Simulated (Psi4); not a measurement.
Here is a job for Psi4.
```
memory 2 GB

molecule mol {
1 1
  Sb    0.000915    0.045747    0.002129
  H    -1.229253   -1.143460   -0.031974
  H     1.182573   -1.189637   -0.076622
}

set basis 3-21g
set reference rks
set scf_type pk

energy('blyp')
print_variables()
```

Task: What does this run give for the number of basis functions, nuclear repulsion energy, total energy?

Result: 
| Property | Value |
|---|---|
| number of basis functions | 37 |
| nuclear repulsion energy | 31.7595 Eh |
| total energy | -6289.572955 Ha |
